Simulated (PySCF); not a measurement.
A calculated (UHF, PySCF 2.14, cc-pVDZ-X2C, scalar relativity by spin-free X2C-1e) atom or ion has these occupied shells.

```csv
shell,electrons,orbital energy (eV),"rms radius, mean of both spins (bohr)"
1s α,1,-128953.8,0.0143
1s β,1,-128953.7,0.0143
2s α,1,-24699.4,0.0579
2s β,1,-24699.3,0.0579
2p α,3,-20418.1,0.0553
2p β,3,-20418.0,0.0553
3s α,1,-6421.3,0.148
3s β,1,-6419.7,0.148
3p α,3,-5225.8,0.154
3p β,3,-5224.0,0.154
3d α,5,-4163.5,0.142
3d β,5,-4161.5,0.142
4s α,1,-1733.4,0.317
4s β,1,-1732.3,0.317
4p α,3,-1335.6,0.342
4p β,3,-1334.7,0.342
4d α,5,-928.38,0.358
4d β,5,-927.29,0.358
4f α,7,-516.94,0.353
4f β,7,-514.38,0.353
5s α,1,-419.31,0.654
5s β,1,-413.38,0.654
5p α,3,-291.71,0.733
5p β,3,-283.54,0.733
5d α,5,-152.41,0.862
5d β,5,-139.85,0.862
6s α,1,-78.131,1.45
6s β,1,-71.513,1.45
6p α,3,-42.908,1.78
6p β,3,-38.080,1.78
5f α,7,-24.575,1.29
7s α,1,-12.190,3.93
7s β,1,-11.836,3.93
```

Problem. Name the element and its charge.

Solution. Cm⁺ (curium, charge +1), in [Rn] 5f7 7s2, high-spin 8S determinant.
